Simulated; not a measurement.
Single points on Au(CO)(SH) (CHAuOS).

```yaml
crystal:
  periodic: [false, false, false]
  atoms:
    - {symbol: Au, position_ang: [0.222519, 0.122355, -0.047825]}
    - {symbol: C, position_ang: [0.140296, 0.149413, 1.862263]}
    - {symbol: O, position_ang: [0.072992, 0.155517, 3.005664]}
    - {symbol: S, position_ang: [0.366878, 0.116440, -2.313539]}
    - {symbol: H, position_ang: [-0.802685, -0.543715, -2.506563]}
basis:
  gaussian: {orbitals: def2-TZVP, initial_orbitals: start.molden}
hamiltonian: {xc: {text: "exchange = 0.65*pbe_x + 0.35*exact_x\ncorrelation = pbe_c"}}
scf: {omitted_lower_state_checks: [starts]}
output: {orbitals: {seedname: orbitals}}
```

The file start.molden holds the orbitals of an earlier run on this structure, at another level or in another basis.

```sh
$ dft run in.yaml --threads 4 --pin off --events-out ev --progress --plain --max-ram 3916MiB
```

It prints (some lines left out):

```
Functional definition: unnamed
1139 factors; their error is unknown
mean field evaluation 1: about -17624.6354 eV, gradient 4.4e0 eV
mean field evaluation 2: about -17624.6557 eV, gradient 4.1e-2 eV
mean field evaluation 4: about -17624.7589 eV, gradient 2.0e-4 eV
mean field -17624.75892952 eV, -647.6979441691 hartree, gradient 2.3e-5 eV, S^2 0.000000; 0 other end points of the search recorded, 0 dependent functions left out
reference -17624.75895400 eV, -647.6979450688 hartree; 25, 25 occupied and 120, 120 virtual orbitals, 1139 factors
Total energy: -17624.75895400 eV, -647.6979450688 hartree
Checks for a lower state left out: starts
```

It took 1.3 s on 4 threads of Arm Neoverse V2 on a shared host.

As the first input, with `hamiltonian: {xc: pbe, dispersion: d4}`, `output: {forces: true, orbitals: {seedname: orbitals}}` (abridged; 1.1 s):

```
Functional definition: PBE
mean field -17625.70647454 eV, -647.7327658063 hartree, gradient 1.5e-5 eV, S^2 0.000000
Total energy: -17625.82593822 eV, -647.7371560157 hartree
Atom 0 force    -0.001828    -0.000994    -0.001180 eV/Å
Atom 1 force     0.000738     0.000193    -0.003962 eV/Å
Atom 2 force    -0.000231    -0.000015     0.002380 eV/Å
Atom 3 force    -0.001209    -0.000697     0.000072 eV/Å
Atom 4 force     0.002530     0.001513     0.002690 eV/Å
Dipole moment:    -0.157416    -0.069803     0.472918 e Å
Checks for a lower state left out: starts
```

As the first input, with `gaussian: {orbitals: def2-TZVPP, initial_orbitals: start.molden}`, `correlation: {method: ccsd_t}` and without the key `hamiltonian` (abridged; 57 s):

```
Functional definition: HF
mean field -17571.58974415 eV, -645.7440126462 hartree, gradient 9.3e-6 eV, S^2 0.000000
7 core orbitals not correlated: weight in the atoms' cores, before any rotation towards them, 1.000 or more for the frozen orbitals, at most 0.000 for the correlated occupied ones
second order -32.60550676 eV of doubles, -0.00000000 eV of singles
cycle   1  -30.12780791 eV  change     2.5e0 eV  update   1.8e-1
cycle   2  -31.20922131 eV  change    -1.1e0 eV  update   7.4e-2
cycle   3  -31.45215386 eV  change   -2.4e-1 eV  update   3.1e-2
cycle   4  -31.44447545 eV  change    7.7e-3 eV  update   1.2e-2
cycle   5  -31.41822796 eV  change    2.6e-2 eV  update   5.2e-3
cycle   6  -31.41946357 eV  change   -1.2e-3 eV  update   2.2e-3
cycle   7  -31.42151596 eV  change   -2.1e-3 eV  update   1.1e-3
cycle   8  -31.42086159 eV  change    6.5e-4 eV  update   5.1e-4
cycle   9  -31.42058246 eV  change    2.8e-4 eV  update   1.8e-4
cycle  10  -31.42086235 eV  change   -2.8e-4 eV  update   7.9e-5
cycle  11  -31.42072169 eV  change    1.4e-4 eV  update   3.4e-5
cycle  12  -31.42067814 eV  change    4.4e-5 eV  update   1.5e-5
perturbative correction -1.46761565 eV, -0.0539338802 hartree
Total energy: -17604.47803793 eV, -646.9526351503 hartree
Checks for a lower state left out: starts
```

First input, but with `hamiltonian: {xc: {text: "exchange = 0.50*pbe_x + 0.50*exact_x\ncorrelation = pbe_c"}}` (abridged; 1.4 s):

```
Functional definition: unnamed
mean field -17624.50784846 eV, -647.6887171104 hartree, gradient 1.8e-5 eV, S^2 0.000000
Total energy: -17624.50786727 eV, -647.6887178015 hartree
Checks for a lower state left out: starts
```

The first input with `hamiltonian: {xc: {text: "exchange = 0.95*pbe_x + 0.05*exact_x\ncorrelation = pbe_c"}}` (abridged; 1.2 s):

```
Functional definition: unnamed
mean field -17625.53806719 eV, -647.7265769506 hartree, gradient 1.7e-5 eV, S^2 0.000000
Total energy: -17625.53810304 eV, -647.7265782679 hartree
Checks for a lower state left out: starts
```

As the first input, with `hamiltonian: {xc: pbe}`, `correlation: {method: rpa}` and without the key `output` (abridged; 2.3 s):

```
Functional definition: PBE
mean field -17625.70645700 eV, -647.7327651617 hartree, gradient 1.8e-6 eV, S^2 0.000000
7 core orbitals not correlated: weight in the atoms' cores, before any rotation towards them, 1.000 or more for the frozen orbitals, at most 0.000 for the correlated occupied ones
Total energy: -17608.51690651 eV, -647.1010608327 hartree
Checks for a lower state left out: starts
```

The first input with `hamiltonian: {xc: {text: "exchange = 0.90*pbe_x + 0.10*exact_x\ncorrelation = pbe_c"}}` (abridged; 1.2 s):

```
Functional definition: unnamed
mean field -17625.38104759 eV, -647.7208065865 hartree, gradient 2.0e-5 eV, S^2 0.000000
Total energy: -17625.38108154 eV, -647.7208078341 hartree
Checks for a lower state left out: starts
```

Geometry: PBE-D4/def2-TZVP.

In the def2 sets Au takes a core potential; there is no spin–orbit coupling. Correlated methods freeze 7 core orbitals; core or outer-core shells of Au are correlated, in sets that lack core-valence functions. At CCSD(T)/def2-TZVPP the test of the restricted singlet for broken spin symmetry was undecided.
